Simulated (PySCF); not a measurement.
Compound: C7H14GeO.
Structure used (PBE0-D3(BJ)/def2-SVP), in Å, numbered top down from 1:
```
atom  x, y, z in Å
C1     3.5876    0.9965    1.2204
C2     2.9141   -0.0069    1.3608
Ge3    1.8134   -1.5523    1.5445
O4     0.2643   -1.2007    0.7511
C5     0.2303   -0.7642   -0.5886
C6    -1.1385   -0.1698   -0.8941
C7    -2.2248   -1.2357   -0.8183
C8    -1.4675    1.0151    0.0181
C9    -0.4650    2.1576   -0.0222
H10    4.1885    1.8811    1.1017
H11    1.4717   -1.8131    3.0121
H12    2.5118   -2.7414    0.8617
H13    1.0176   -0.0095   -0.7773
H14    0.4242   -1.6119   -1.2760
H15   -1.0797    0.2031   -1.9348
H16   -3.2138   -0.8152   -1.0569
H17   -2.0298   -2.0610   -1.5212
H18   -2.2697   -1.6614    0.1957
H19   -1.5566    0.6385    1.0508
H20   -2.4672    1.3912   -0.2589
H21   -0.8131    3.0094    0.5820
H22   -0.3097    2.5238   -1.0507
H23    0.5164    1.8572    0.3768
```

Computed at PBE0/pcSseg-1 (PySCF, non-relativistic), with Q(73Ge) = −0.196 b, Q(17O) = −0.0256 b: Ge3, 73Ge (I = 9/2): χzz = -54.80 MHz, η = 0.793; O4, 17O (I = 5/2): χzz = -10.23 MHz, η = 0.742.

(1) Find the zero-field quadrupole resonance frequencies of 73Ge at Ge3.

(2) Find the zero-field quadrupole resonance frequencies of 17O at O4.

## Answers

(1) From the eigenvalues of H = χ/[4I(2I − 1)] × [3Iz² − I(I + 1) + η(Ix² − Iy²)], steps between neighbouring levels, labelled as for η = 0: ±1/2↔±3/2 7.084 MHz, ±3/2↔±5/2 4.899 MHz, ±5/2↔±7/2 6.019 MHz, ±7/2↔±9/2 8.650 MHz (germanium bonded to C, O and 2 H).

(2) From the eigenvalues of H = χ/[4I(2I − 1)] × [3Iz² − I(I + 1) + η(Ix² − Iy²)], steps between neighbouring levels, labelled as for η = 0: ±1/2↔±3/2 2.266 MHz, ±3/2↔±5/2 2.823 MHz (oxygen bonded to C and Ge).

In a crystal, neighbours and librations shift these lines. One conformer (not necessarily the lowest) at the PBE0-D3(BJ)/def2-SVP geometry, without solvent, vibrations or thermal averaging. The calculation is non-relativistic, for germanium too. The basis is small and wasn't made for field gradients, so the couplings can be 20 % off.

Run time: the PBE0/pcSseg-1 NMR shielding run behind this (23 atoms in its input) needed 74 s on one thread of Arm Neoverse V1, with a peak memory of 1.4 GiB. The host was shared, so the time is rough.
